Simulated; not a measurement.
Program: an electronic-structure code.

Input:

```yaml
crystal:
  lattice:
    - [7.53, 0.0, 0.0]
    - [-3.765, 6.521171, 0.0]
    - [0.0, 0.0, 11.0]
  atoms:
    - { symbol: B, position: [-0.00427542, 0.02215512, 0.09047363] }
    - { symbol: "N", position: [0.21742174, 0.1337588, 0.08966379] }
    - { symbol: B, position: [-0.00426979, 0.35706942, 0.09032782] }
    - { symbol: "N", position: [0.217428, 0.46715027, 0.08954438] }
    - { symbol: B, position: [-0.00466208, 0.68940721, 0.08959618] }
    - { symbol: "N", position: [0.21742547, 0.80045478, 0.08947483] }
    - { symbol: B, position: [0.32848163, 0.02254737, 0.08959673] }
    - { symbol: "N", position: [0.55073163, 0.13375987, 0.08957448] }
    - { symbol: B, position: [0.3286324, 0.35605678, 0.08989098] }
    - { symbol: "N", position: [0.55075873, 0.46712097, 0.08987406] }
    - { symbol: B, position: [0.32847183, 0.68941024, 0.08953568] }
    - { symbol: "N", position: [0.55072748, 0.80044765, 0.08953686] }
    - { symbol: B, position: [0.66080586, 0.02214494, 0.09034701] }
    - { symbol: "N", position: [0.88408701, 0.13379189, 0.09390483] }
    - { symbol: B, position: [0.66182424, 0.35604969, 0.08989102] }
    - { symbol: "N", position: [0.88412067, 0.46715186, 0.08957565] }
    - { symbol: B, position: [0.66182167, 0.68924822, 0.08989072] }
    - { symbol: "N", position: [0.88411954, 0.8004569, 0.08966079] }
    - { symbol: Cl, position: [0.87760539, 0.1399368, 0.4040404] }
    - { symbol: H, position: [0.88151748, 0.13566701, 0.28560025] }
basis:
  ecutwfc: 420.0
kpoints:
  mp_grid: { grid: [2, 2, 1] }
hamiltonian:
  xc: pbe
  dispersion: d3bj
scf:
  occupations: { method: gaussian, width: 0.05 }
  lower_state_search: "off"
  max_iter: 68
neb:
  images: 5
  f_tol: 0.05
  initial_path: linear
  max_iterations: 8
  optimiser: fire
  spring: { min: 2.0, max: 10.0 }
  final_atoms:
    - { symbol: B, position_ang: [-0.00586081, 0.02214494, 0.09034701] }
    - { symbol: "N", position_ang: [0.21742034, 0.13379189, 0.09390483] }
    - { symbol: B, position_ang: [-0.00484243, 0.35604969, 0.08989102] }
    - { symbol: "N", position_ang: [0.217454, 0.46715186, 0.08957565] }
    - { symbol: B, position_ang: [-0.004845, 0.68924822, 0.08989072] }
    - { symbol: "N", position_ang: [0.21745287, 0.8004569, 0.08966079] }
    - { symbol: B, position_ang: [0.32905791, 0.02215512, 0.09047363] }
    - { symbol: "N", position_ang: [0.55075507, 0.1337588, 0.08966379] }
    - { symbol: B, position_ang: [0.32906354, 0.35706942, 0.09032782] }
    - { symbol: "N", position_ang: [0.55076133, 0.46715027, 0.08954438] }
    - { symbol: B, position_ang: [0.32867125, 0.68940721, 0.08959618] }
    - { symbol: "N", position_ang: [0.5507588, 0.80045478, 0.08947483] }
    - { symbol: B, position_ang: [0.66181496, 0.02254737, 0.08959673] }
    - { symbol: "N", position_ang: [0.88406496, 0.13375987, 0.08957448] }
    - { symbol: B, position_ang: [0.66196573, 0.35605678, 0.08989098] }
    - { symbol: "N", position_ang: [0.88409206, 0.46712097, 0.08987406] }
    - { symbol: B, position_ang: [0.66180516, 0.68941024, 0.08953568] }
    - { symbol: "N", position_ang: [0.88406081, 0.80044765, 0.08953686] }
    - { symbol: Cl, position_ang: [1.21093872, 0.1399368, 0.4040404] }
    - { symbol: H, position_ang: [1.21485081, 0.13566701, 0.28560025] }
  order_check: true
```

Launched with:

```bash
$ dft run input.yaml --threads 1 --pin off --max-ram 3072MiB --backend cpu --events-out ev --progress --plain --runs-dir out
```

What happens when this is run?

The program refused the input.

```
Error: 20 input errors — fix all and re-run
  1. invalid value for `neb.final_atoms`: atom 0 takes position alone, and under basis.gaussian position_ang alone
  2. invalid value for `neb.final_atoms`: atom 1 takes position alone, and under basis.gaussian position_ang alone
  3. invalid value for `neb.final_atoms`: atom 2 takes position alone, and under basis.gaussian position_ang alone
  4. invalid value for `neb.final_atoms`: atom 3 takes position alone, and under basis.gaussian position_ang alone
  5. invalid value for `neb.final_atoms`: atom 4 takes position alone, and under basis.gaussian position_ang alone
  6. invalid value for `neb.final_atoms`: atom 5 takes position alone, and under basis.gaussian position_ang alone
  7. invalid value for `neb.final_atoms`: atom 6 takes position alone, and under basis.gaussian position_ang alone
[...]
 18. invalid value for `neb.final_atoms`: atom 17 takes position alone, and under basis.gaussian position_ang alone
 19. invalid value for `neb.final_atoms`: atom 18 takes position alone, and under basis.gaussian position_ang alone
 20. invalid value for `neb.final_atoms`: atom 19 takes position alone, and under basis.gaussian position_ang alone
```

Time and hardware: the PBE-D3(BJ) path search behind this (20 atoms in its input) lasted 0.02 s of wall time on one thread of Intel Xeon 6975P-C (Granite Rapids). The host was shared, and the program was a development build.
